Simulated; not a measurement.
Species: Ho LII. Configuration: [Ne] 3s2 3p4. All-electron calculation, scalar-relativistic Kohn-Sham, TASK exchange with Perdew-Wang LDA correlation, spin-polarised, spherical densities, finite nucleus; open shells are filled with parallel spins first (spin-orbit coupling, left out, can overturn this in heavy ions); meta-GGA in the generalised Kohn-Sham scheme; Fermi nuclear charge, rms radius 5.2022 fm. Program: a radial shooting solver on a logarithmic mesh with Libxc functionals.

Normalised radial functions P(r) = r R(r), r in bohr:

r          2p up    3s up    3p up
0.001429  0.0240   0.3544   0.0133
0.001983  0.0418   0.4523   0.0232
0.002731  0.0719   0.5643   0.0398
0.003791  0.1250   0.6906   0.0691
0.005221  0.2129   0.8117   0.1176
0.007247  0.3630   0.9065   0.2001
0.01006   0.6066   0.9248   0.3330
0.01385   0.9719   0.8052   0.5296
0.01923   1.5072   0.4704   0.8094
0.02649   2.1752  -0.0949   1.1359
0.03677   2.9042  -0.8313   1.4275
0.05063   3.4233  -1.4094   1.4665
0.07029   3.4323  -1.3606   0.9714
0.09758   2.7332  -0.2973  -0.1982
0.1344    1.6167   1.3614  -1.6232
0.1865    0.6198   2.4658  -2.4431
0.2569    0.1375   2.0764  -1.9953
0.3566    0.0133   0.8863  -0.8749
0.4911    0.0005   0.1753  -0.1855
0.6817    0.0000   0.0116  -0.0138

2p up: eigenvalue -11755.8 eV, 0 radial nodes, <r> = 0.0770 bohr, 90 % of the charge inside 0.125 bohr. 3s up: eigenvalue -5040.8 eV, 2 radial nodes at r = 0.0253, 0.104 bohr, <r> = 0.212 bohr, 90 % of the charge inside 0.307 bohr. 3p up: eigenvalue -4725.6 eV, 1 radial node at r = 0.0932 bohr, <r> = 0.207 bohr, 90 % of the charge inside 0.306 bohr.

Timing: the run behind this needed 0.18 s on one thread (processor not recorded).
